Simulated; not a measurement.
Reactions of CH4AlClO, SMILES `O[CH2][AlH][Cl]`.

Gas-phase electronic energies from the program, PBE0-D4/def2-TZVP geometries. CBS: MP2 limit from def2 TZ/QZ plus the TZ coupled-cluster correction, frozen cores. This one scheme is used for every species. Functionals use def2-TZVPP. Each species was taken in one conformer, which may not be the lowest. Close contacts that the SMILES don't draw, and that count in the energies: Al···Cl 2.46 Å in `Cl[CH2][AlH][Cl]`.

```json
{"reaction": "`O[CH2][AlH][Cl]` + `C#CCCl` → `C#C[CH2][AlH][CH2]O` + Cl₂", "PBE0-D4 (kcal/mol)": "62.8", "CCSD/CBS(def2) (kcal/mol)": "64.5", "HF/CBS(def2) (kcal/mol)": "68.1", "B2PLYP (kcal/mol)": "64.6"}
{"reaction": "`O[CH2][AlH][Cl]` + `CC(C)CCCl` → `Cl[CH2][AlH][Cl]` + `CC(C)CCO`", "PBE0-D4 (kcal/mol)": "-6.4", "CCSD/CBS(def2) (kcal/mol)": "-6.6", "HF/CBS(def2) (kcal/mol)": "-7.1", "B2PLYP (kcal/mol)": "-6.6"}
{"reaction": "`O[CH2][AlH][Cl]` + `C[SiH2]C=N` → `C[SiH2][AlH][CH2]O` + `N=CCl`", "PBE0-D4 (kcal/mol)": "42.8", "CCSD/CBS(def2) (kcal/mol)": "47.9", "HF/CBS(def2) (kcal/mol)": "50.2", "B2PLYP (kcal/mol)": "46.7"}
{"reaction": "`O[CH2][AlH][Cl]` + H₂ → `[CH3][AlH][Cl]` + H₂O", "PBE0-D4 (kcal/mol)": "-33.8", "CCSD/CBS(def2) (kcal/mol)": "-36.1", "HF/CBS(def2) (kcal/mol)": "-37.6", "B2PLYP (kcal/mol)": "-34.6"}
```

(1) Give the CCSD(T)/CBS values in the same order. (Best estimate.)

Largest T1 diagnostic: 0.012, for `N=CCl`.

## Answers

(1) The program gave: 64.2, -6.8, 47.2, -35.2 kcal/mol.

Wall times of runs on species here (2 to 18 atoms): PBE0-D4/def2-TZVPP single point (13 runs), 0.05 to 16 s each on 2 to 4 threads, plus one NVIDIA H100 GPU for 2 of the runs; PBE0-D4/def2-TZVP vibrational analysis (9 runs), 0.15 s to 3 min each on 2 threads. They ran on various AMD EPYC, Arm Neoverse and Intel Xeon processors (where recorded). Some hosts and some GPUs were shared with other jobs. The program was a development build.
